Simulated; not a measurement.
Values are calculated unless marked as measured or tabulated.
All-electron atom: Gd III in [Kr] 4d10 4f7 5s1.75 5p6 5d1 6s0.25 (fractional occupations, a model configuration).

Code: a radial shooting solver on a logarithmic mesh with Libxc functionals. Model: scalar-relativistic Kohn-Sham, LDA (Slater exchange, Perdew-Wang correlation), spin-polarised, spherical densities, point nucleus; open shells are filled with parallel spins first (spin-orbit coupling, left out, can overturn this in heavy ions).

Energy parts (eV):
| part | energy |
|---|---|
| total | -306476.00 |
| kinetic | 329040.65 |
| electron-nucleus | -746909.34 |
| Hartree | 117949.56 |
| exchange-correlation | -6556.87 |

Orbitals (lengths in bohr, moments of r in powers of bohr):
orbital  occ.  eigenvalue (eV)      <r>
1s up       1        -50072.40  0.02192
1s down     1        -50072.37  0.02192
2s up       1        -8280.947  0.09334
2s down     1        -8280.786  0.09334
2p up       3        -7373.889  0.08239
2p down     3        -7373.765  0.08239
3s up       1        -1847.792   0.2448
3s down     1        -1845.019   0.2446
3p up       3        -1566.798   0.2433
3p down     3        -1564.046   0.2431
3d up       5        -1194.797   0.2214
3d down     5        -1192.630   0.2211
4s up       1        -385.9838   0.5533
4s down     1        -379.8590   0.5533
4p up       3        -293.3083   0.5856
4p down     3        -287.2416   0.5858
4d up       5        -165.0780   0.6362
4d down     5        -159.1087   0.6372
4f up       7         -26.2066   0.8448
4f down     0         -20.7907   0.8820
5s up       1         -66.4643    1.320
5s down  0.75         -62.8861    1.338
5p up       3         -43.5069    1.533
5p down     3         -40.5879    1.562
5d up       1         -16.9001    2.279
5d down     0         -15.1537    2.378
6s up    0.25         -16.1714    3.281
6s down     0         -15.0044    3.383

The highest occupied level is 6s up at -16.171 eV. The configuration is held as typed, so some empty levels lie below it. Summed over all electrons, <r^2> = 44.17 bohr^2, which gives a Langevin (diamagnetic) susceptibility term of -35 x 10^-6 cm^3/mol. Spin moment in Bohr magnetons: 8.5. The density falls to 0.001 e/bohr^3 at r = 3.86 bohr.

Timing: the run behind this took 0.28 s on one thread (processor not recorded).
